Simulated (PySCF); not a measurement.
The aim was a calculation of CH$_{4}$AlBrO (SMILES [CH3][Al]([OH])[Br]), singlet, geometry from GFN2-xTB (such geometries of metal compounds can be far from the true shape) with B3LYP/6-31G, IEF-PCM(water) in PySCF.

Here is a job for PySCF.
```python
from pyscf import gto, scf, dft, solvent

mol = gto.Mole()
mol.atom = '''
    Al   -0.900691    0.072165    0.309577
    Br    1.218056   -0.043339   -0.489005
    C    -1.403937   -0.974818    1.915632
    H    -2.186836   -1.700501    1.685396
    H    -1.802448   -0.328269    2.700107
    H    -0.557426   -1.523326    2.333783
    O    -1.931917    1.045686   -0.513358
    H    -2.497321    1.614250   -1.015554
'''
mol.basis = '6-31g'
mol.charge = 0
mol.spin = 0
mol.verbose = 4
mol.build()

mf = dft.RKS(mol)
mf.xc = 'b3lyp'
mf = mf.PCM()
mf.with_solvent.method = 'IEF-PCM'
mf.with_solvent.eps = 1.78
mf.kernel()
```

Output, abridged:

```
PySCF version 2.14.0

[INPUT] verbose = 4
[INPUT] num. atoms = 8
[INPUT] num. electrons = 66
[INPUT] charge = 0
[INPUT] spin (= nelec alpha-beta = 2S) = 0
[INPUT] symmetry False subgroup None
[INPUT] Mole.unit = angstrom
[INPUT] Symbol           X                Y                Z      unit          X                Y                Z       unit  Magmom
[...]
nuclear repulsion = 290.54444694084
number of shells = 36
number of NR pGTOs = 196
number of NR cGTOs = 66
basis = 6-31g
ecp = {}

******** <class 'pyscf.solvent._attach_solvent.PCMRKS'> ********
method = PCMRKS
initial guess = minao
damping factor = 0
level_shift factor = 0
DIIS = <class 'pyscf.scf.diis.CDIIS'>
diis_start_cycle = 1
diis_space = 8
diis_damp = 0
SCF conv_tol = 1e-09
SCF conv_tol_grad = None
SCF max_cycles = 50
direct_scf = True
direct_scf_tol = 1e-13
XC library pyscf.dft.libxc version 7.1.2
    S. Lehtola, C. Steigemann, M. J. T. Oliveira, and M. A. L. Marques,  SoftwareX 7, 1–5 (2018)
XC functionals = b3lyp
    P. J. Stephens, F. J. Devlin, C. F. Chabalowski, and M. J. Frisch,  J. Phys. Chem. 98, 11623 (1994)
radial grids:
    Treutler-Ahlrichs [JCP 102, 346 (1995); DOI:10.1063/1.469408] (M4) radial grids

becke partition: Becke, JCP 88, 2547 (1988); DOI:10.1063/1.454033
pruning grids: <function nwchem_prune>
grids dens level: 3
symmetrized grids: False
atomic radii adjust function: <function treutler_atomic_radii_adjust>
small_rho_cutoff = 0
******** <class 'pyscf.solvent.pcm.PCM'> (In testing) ********

WARN: PCM is an experimental feature. It is still in testing.
Features and APIs may be changed in the future.

lebedev_order = 29 (302 grids per sphere)
eps = 1.78
frozen = False
Set gradient conv threshold to 3.16228e-05
Initial guess from minao.
tot grids = 107040
PCM E_diel = -0.000332334489805699
Solvent Energy = -0.000332334489805699
init E= -2931.13435355867
[...]
PCM E_diel = -0.00594436402707892
Solvent Energy = -0.00594436402707892
cycle= 1 E= -2931.88808026751  delta_E= -0.754  |g|= 0.903  |ddm|=  2.5
[...]
PCM E_diel = -0.00816328182145206
Solvent Energy = -0.00816328182145206
cycle= 2 E= -2931.47537206774  delta_E= 0.413  |g|= 1.66  |ddm|= 2.14
[...]
PCM E_diel = -0.00344256697803282
Solvent Energy = -0.00344256697803282
cycle= 3 E= -2932.04488360668  delta_E= -0.57  |g|= 0.215  |ddm|= 1.57
[...]
PCM E_diel = -0.00394965156121239
Solvent Energy = -0.00394965156121239
cycle= 4 E= -2932.05560587421  delta_E= -0.0107  |g|= 0.0615  |ddm|= 0.289
[...]
PCM E_diel = -0.00397260445478524
Solvent Energy = -0.00397260445478524
cycle= 5 E= -2932.05644927058  delta_E= -0.000843  |g|= 0.0146  |ddm|= 0.0601
[...]
PCM E_diel = -0.00389780083375104
Solvent Energy = -0.00389780083375104
cycle= 6 E= -2932.05651210673  delta_E= -6.28e-05  |g|= 0.00348  |ddm|= 0.0237
[...]
PCM E_diel = -0.00389576948954586
Solvent Energy = -0.00389576948954586
cycle= 7 E= -2932.05651463276  delta_E= -2.53e-06  |g|= 0.000469  |ddm|= 0.00295
[...]
PCM E_diel = -0.00389852130066361
Solvent Energy = -0.00389852130066361
cycle= 8 E= -2932.05651471155  delta_E= -7.88e-08  |g|= 3.87e-05  |ddm|= 0.000925
[...]
PCM E_diel = -0.00389828234523847
Solvent Energy = -0.00389828234523847
cycle= 9 E= -2932.0565147122  delta_E= -6.51e-10  |g|= 7.36e-06  |ddm|= 8.76e-05
[...]
PCM E_diel = -0.00389832555129568
Solvent Energy = -0.00389832555129568
Extra cycle  E= -2932.05651471219  delta_E= 5.46e-12  |g|= 1.08e-05  |ddm|= 1.95e-05
converged SCF energy = -2932.05651471219
```

**Question.** What went wrong, and how is it mended?

**Answer.** The optical dielectric constant of water was typed for the static one. The run ends without an error, but with the wrong result: -2932.05651 Eh against -2932.06409 Eh for the correct input (4.75 kcal/mol). Mend: 78.3553.
```diff
 mf.with_solvent.method = 'IEF-PCM'
-mf.with_solvent.eps = 1.78
+mf.with_solvent.eps = 78.3553
 mf.kernel()
```
